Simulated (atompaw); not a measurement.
# aluminium (Al): PAW (atompaw) pseudisation with PBE, scalar-relativistic reference atom.

- Element: aluminium (Al)
- Generator: atompaw 4.2.0.5
- Type: PAW
- Functional: PBE
- Relativity: scalar-relativistic
- Frozen core: [Ne]
- Valence charge: 3
- Reference configuration: 3s1.5 3p1.5
- Partial waves: 3s (bound): rc 2.85 bohr; 3s channel at 1.7 Ry: rc 2.25 bohr; 3p (bound): rc 2.85 bohr; 3p channel at 1.15 Ry: rc 2.85 bohr
- Local potential: ultrasoft scheme with l = 2 at 0.5 Ry, radius 2.85 bohr
- Core correction: smooth core density matched at 2.65 bohr
- Augmentation charge: sinc compensation charge, radius 2.85 bohr; PAW radius 2.85 bohr; waves and projectors: custom polynom vanderbiltortho

All-electron outer shells of the reference configuration (PBE, scalar-relativistic, ld1.x):

```csv
shell,level (eV),outermost node (bohr),outermost maximum (bohr)
2s,-109.10,0.16,0.50
2p,-70.57,–,0.43
3s,-8.18,0.80,2.09
3p,-3.04,0.82,2.61
```

Task: Does the generator finish with these settings?

Result: Yes, a potential is produced.

Task: Estimate the cutoffs (Ry, on a coarse ladder) from which the occupation-weighted sum of valence levels, in a spherical-Bessel basis at the reference potential, stays within 10 and 1 mRy of its value at 400 Ry.

Result: 6 Ry and 6 Ry.

Task: Does the potential have ghost states?

Result: No extra level below or beside the all-electron valence levels (s, p, d, f tested).

Task: Is the overlap operator S = 1 + Σ q|β⟩⟨β| positive definite (Bessel basis up to 400 Ry)?

Result: Yes: its lowest eigenvalue is 0.54 (s channel).

Run time: the atompaw run behind this took 2.5 s on one thread (processor not recorded).
